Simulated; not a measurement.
Consider the formal exchange of groups at a B–C bond: `B[CH2][AlH][GeH3]` + `CB(C)C` → `BCB(C)C` + `[CH3][AlH][GeH3]`.

Isolated molecules relaxed with PBE0-D4/def2-TZVP; ΔE leaves out vibrations. CCSD(T)/CBS adds triple-zeta CCSD(T) − MP2 to the extrapolated MP2 energy (def2 sets, frozen cores). DFT in def2-TZVPP. For Ge outer-core shells are correlated without core-valence functions, which leaves a few kJ/mol of doubt a bond. Scalar relativity is left out up to krypton. Each species was taken in one conformer, which may not be the lowest.

`B[CH2][AlH][GeH3]`:

```xyz
12

B    -1.026    1.561    0.611
C    -0.284    1.536   -0.702
Al   -0.117   -0.411   -1.066
Ge    0.994   -1.873    0.591
H    -0.447    1.360    1.643
H    -2.220    1.681    0.641
H    -0.754    1.960   -1.590
H     0.792    1.759   -0.649
H    -0.646   -0.951   -2.461
H     2.137   -1.148    1.329
H    -0.013   -2.315    1.673
H     1.585   -3.158   -0.019
```

`CB(C)C`:

Z-matrix (Å, degrees):
```
C
B 1 1.569
H 1 1.092 2 115.0
H 1 1.094 2 113.3 3 -126.8
H 1 1.101 2 106.5 3 117.9
C 2 1.568 1 119.6 3 158.5
C 2 1.568 1 120.6 3 -23.6
H 6 1.101 2 105.8 1 -93.9
H 6 1.093 2 114.1 1 150.3
H 6 1.093 2 114.6 1 22.8
H 7 1.101 2 106.3 1 -84.1
H 7 1.093 2 114.2 1 159.4
H 7 1.093 2 114.2 1 32.3
```

`BCB(C)C`:

Z-matrix (Å, degrees):
```
C
B 1 1.585
B 1 1.542 2 105.8
H 1 1.092 2 110.9 3 123.3
H 1 1.097 2 105.2 3 -115.4
C 2 1.565 1 120.5 3 71.9
C 2 1.566 1 119.2 3 -107.7
H 3 1.199 1 120.5 2 -77.9
H 3 1.199 1 121.2 2 98.8
H 6 1.092 2 115.4 1 14.1
H 6 1.094 2 112.1 1 140.2
H 6 1.100 2 107.1 1 -105.0
H 7 1.100 2 106.7 1 -81.0
H 7 1.094 2 113.3 1 34.8
H 7 1.093 2 114.5 1 161.4
```

`[CH3][AlH][GeH3]`:

Cartesian coordinates in Å:
```
C 0.118 1.292 1.444
Al 0.831 -0.137 0.324
Ge -0.539 -1.113 -1.501
H -0.768 0.944 1.987
H 0.837 1.663 2.177
H -0.214 2.138 0.832
H 2.296 -0.713 0.556
H 0.143 -0.967 -2.878
H -1.939 -0.480 -1.640
H -0.764 -2.628 -1.303
```

```json
{"level": "PBE0-D4", "ΔE (kcal/mol)": "5.5"}
{"level": "PBE", "ΔE (kcal/mol)": "5.7"}
{"level": "r2SCAN", "ΔE (kcal/mol)": "5.5"}
{"level": "HF/def2-TZVPP", "ΔE (kcal/mol)": "4.2"}
{"level": "CCSD(T)/def2-TZVPP", "ΔE (kcal/mol)": "5.3"}
{"level": "SCS-MP2/def2-QZVPP", "ΔE (kcal/mol)": "5.1"}
{"level": "HF/CBS(def2)", "ΔE (kcal/mol)": "4.1"}
{"level": "MP2/CBS(def2)", "ΔE (kcal/mol)": "5.3"}
```

(1) What does CCSD(T)/CBS give? (Best estimate.)

Largest T1 diagnostic among the species: 0.012.

Results:

(1) The calculation gave: +5.3 kcal/mol. The listed levels differ from it by 0.2, 0.4, 0.2, -1.1, 0.0, -0.2, -1.2, 0.0 kcal/mol.

In def2-TZVPP, CCSD(T) changes the Hartree–Fock value by +1.1 kcal/mol (the triples alone add +0.2 kcal/mol) and MP2 changes it by +1.1 kcal/mol.

CCSD(T)/CBS has its own doubt, a few kJ/mol and more with outer-core shells, so smaller differences from it don't rank the levels.

Wall times of runs on species here (10 to 15 atoms): PBE0-D4/def2-TZVPP single point (4 runs), 1.4 to 3.7 s each; PBE0-D4/def2-TZVP relaxation (4 runs), 8.5 s to 1.7 min each; MP2/def2-QZVPP single point (4 runs), 12 to 35 s each; PBE0-D4/def2-TZVP vibrational analysis (2 runs), 69 s to 2 min each; CCSD(T)/def2-TZVPP single point (4 runs), 26 s to 15 min each. They ran on 2 to 4 threads of Arm Neoverse V1 or Intel Xeon 6975P-C (where recorded). Some hosts were shared, and the program was a development build.
